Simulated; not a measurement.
One change: `BN([SiH3])CC=C` becomes `BN(C)[SiH3]`.

PBE0-D4/def2-TZVP geometries, multiplicity 1. Each molecule was computed in one conformer, which needn't be the lowest.

```
                                        property  `BN([SiH3])CC=C`
             HOMO–LUMO gap (PBE/def2-TZVPP) / eV              5.25
  size of the dipole moment (PBE/def2-TZVPP) / D              1.64
size of the dipole moment (B3LYP/def2-TZVPP) / D              1.54
               HOMO energy (PBE/def2-TZVPP) / eV             -6.71
           HOMO energy (ωB97M-V/def2-TZVPP) / eV            -10.11
         HOMO–LUMO gap (ωB97M-V/def2-TZVPP) / eV             11.52
```

(1) Give the same properties after the change, and the shifts. (Best estimate.)

Results:

(1) The calculation gave: 
```
                                        property  `BN(C)[SiH3]`  shift
             HOMO–LUMO gap (PBE/def2-TZVPP) / eV           5.70   0.45
  size of the dipole moment (PBE/def2-TZVPP) / D           1.56  -0.08
size of the dipole moment (B3LYP/def2-TZVPP) / D           1.46  -0.08
               HOMO energy (PBE/def2-TZVPP) / eV          -6.79  -0.08
           HOMO energy (ωB97M-V/def2-TZVPP) / eV         -10.31  -0.20
         HOMO–LUMO gap (ωB97M-V/def2-TZVPP) / eV          11.96   0.44
```

With PBE0 the HOMO falls by 0.18 eV and the LUMO rises by 0.33 eV, so the gap widens by about 0.51 eV. PBE moves the HOMO by -0.08 eV and ωB97M-V by -0.20 eV. The zero-point energy changes by -88.4 kJ/mol with -12 modes. Dipoles are sizes alone; their direction can turn.

B3LYP here is the variant with VWN-RPA as its local correlation; programs differ in this.

Positive LUMOs are unbound, so they and the gaps depend on the basis.

Wall-clock times of runs on species here (12 to 16 atoms): PBE0-D4/def2-TZVPP single point (2 runs), 2 to 4.9 s each; B97M-V/def2-TZVPP single point (2 runs), 5.5 to 18 s each; wB97M-V/def2-TZVPP single point (2 runs), 7 to 21 s each; PBE0-D4/def2-TZVP relaxation (2 runs), 28 to 52 s each; PBE0-D4/def2-TZVP vibrational analysis (2 runs), 2.8 to 3.8 min each. They ran on 2 to 4 threads of AMD EPYC 9R45 (where recorded). Some hosts were shared, and the program was a development build.
